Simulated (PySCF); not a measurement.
Cost against size for one kind of job: PySCF 2.14.0, PBE0-D3(BJ)/def2-SVP geometry optimisation, gas phase; work: geometry optimisation from a GFN2-xTB start shaken at random. Hardware: one thread, Arm Neoverse V2 (aarch64), no GPU, shared host. Other jobs ran on the host; a repeat could differ by tens of per cent or more. Peak memory is the resident size of the whole Python process, interpreter and libraries included.

```tsv
species (SMILES)	atoms	electrons	basis functions	SCF cycles	gradient evaluations	wall time	peak memory
BC1C[SiH2]C1	14	46	119	51	8	?	?
C[C](=O)[GeH2][NH2]	12	66	123	121	17	1.8 min	0.49 GiB
C[NH][Ga]1[CH2]CC[CH2]1	19	80	176	52	8	2.0 min	0.97 GiB
CC#[N+][GaH2-][CH](C)C	19	80	176	68	10	2.4 min	0.74 GiB
CO[C@H]1CC[BH2-][N+]1(C)C	25	72	206	58	9	3.3 min	1.0 GiB
CO[C@@H]1CC[C@@H]([BH2-][NH3+])C1	25	72	206	108	17	6.4 min	0.97 GiB
CO[C@@H]1CC[C@H]([BH2-][NH3+])C1	25	72	206	39	6	1.8 min	0.97 GiB
C[Si](C)(C)OCC(=O)O[SiH3]	24	96	218	202	28	?	?
```

Task: Estimate the withheld figures.

Result: `BC1C[SiH2]C1`: 35 s, 0.49 GiB; `C[Si](C)(C)OCC(=O)O[SiH3]`: 13 min, 1.1 GiB.

Task: With all rows, how does the wall time grow with the number of basis functions N?

Result: A straight line through log(time) against log(N) has slope 3.0 between N = 119 and 218, and the rows scatter about it by a factor of about 1.9 (standard error of the fit). This is a fit to these rows, whose iteration counts differ, not the method's formal scaling.

Task: Which species took longest, and how many times the shortest run?

Result: `C[Si](C)(C)OCC(=O)O[SiH3]`, at 13 min: about 22 times the shortest (35 s).
